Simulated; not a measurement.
Reactions of `CC=CC(F)(F)F`.

Gas-phase electronic energies from the program, PBE0-D4/def2-TZVP geometries. CCSD(T)/CBS is the MP2 limit (def2-TZVPP, def2-QZVPP) plus CCSD(T) − MP2 in def2-TZVPP, frozen cores. This one scheme is used for every species, atoms too. For atomizations the MP2-based limit and the directly extrapolated one differ by several kJ/mol either way, and by 10 to 25 for some Ge, Se and Sn compounds, so smaller differences from it don't rank the levels. Double bonds are as drawn, so ΔE can hold a change between cis and trans. No spin–orbit coupling; open shells (•) take unrestricted orbitals. Spin–orbit coupling would lower the free atoms: a little for C, F. Each species was taken in one conformer, which may not be the lowest.

(1) Order these by ΔE at CCSD(T)/CBS, lowest first. (Best estimate.)
A. `C/C=C/C(F)(F)F` → 4 C• + 3 F• + 5 H•
B. `C/C=C/C(F)(F)F` + H₂O → `OC(F)(F)F` + propene
C. `C/C=C/C(F)(F)F` → `C/C=C\F` + `F[C]F`
D. `C/C=C/C(F)(F)F` + `OC[SiH2]O` → `CO[SiH2]CO` + `C=CC(F)(F)F`
E. `C/C=C/C(F)(F)F` + H–F → `F/C=C/C(F)(F)F` + CH₄
F. `C/C=C/C(F)(F)F` → `FC1[C@@H](F)C[C@@H]1F`
G. `C/C=C/C(F)(F)F` + H₂ → `C=CC(F)(F)F` + CH₄
H. `C/C=C/C(F)(F)F` + CH₃OH → `C/C=C\OC` + trifluoromethane

Largest T1 diagnostic: 0.017, for `F[C]F`.

Answers

(1) G (-0.55 eV), B (+0.16 eV), H (+0.41 eV), E (+0.54 eV), D (+0.73 eV), F (+1.09 eV), C (+3.19 eV), A (+52.05 eV).

Wall times of runs on species here (2 to 13 atoms): PBE0-D4/def2-TZVPP single point (17 runs), 0.05 to 6 s each on 2 to 4 threads; PBE0-D4/def2-TZVP vibrational analysis (16 runs), 0.15 s to 5.1 min each on 2 to 4 threads, plus one NVIDIA H100 GPU for one of the runs. They ran on various AMD EPYC and Arm Neoverse processors (where recorded). Some hosts and some GPUs were shared with other jobs. The program was a development build.
